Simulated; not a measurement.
Input (r2SCAN/def2-TZVPD):

Input:
```yaml
crystal:
  periodic: [false, false, false]
  atoms:
    - {symbol: B, position_ang: [-0.00000000, -0.00000000, -0.73975084]}
    - {symbol: O, position_ang: [0.00000000, 0.00000000, 0.46234428]}
basis:
  gaussian:
    orbitals: def2-TZVPD
hamiltonian:
  xc: {name: r2SCAN}
total_charge: 1
```

Output:

```
Functional definition: r2SCAN
integrals: 0.01 GiB planned
349 factors; their error is unknown
mean field: 0.13 GiB planned
mean field evaluation 1: about -2680.9341 eV, gradient 1.3e2 eV
mean field evaluation 2: about -2493.4452 eV, gradient 2.3e2 eV
mean field evaluation 4: about -2707.9225 eV, gradient 1.4e1 eV
mean field evaluation 8: about -2708.2917 eV, gradient 1.9e-1 eV
mean field evaluation 16: about -2708.2898 eV, gradient 1.7e-5 eV
mean field -2708.28977135 eV, -99.5278133522 hartree, gradient 1.7e-5 eV, S^2 0.000000; 0 other end points of the search recorded, 0 dependent functions left out
reference -2708.28978225 eV, -99.5278137530 hartree; 6, 6 occupied and 71, 71 virtual orbitals, 349 factors
Total energy: -2708.28978225 eV, -99.5278137530 hartree
```

This state (charge 1, singlet) is run at the relaxed geometry of the species with charge 0 and multiplicity 2.
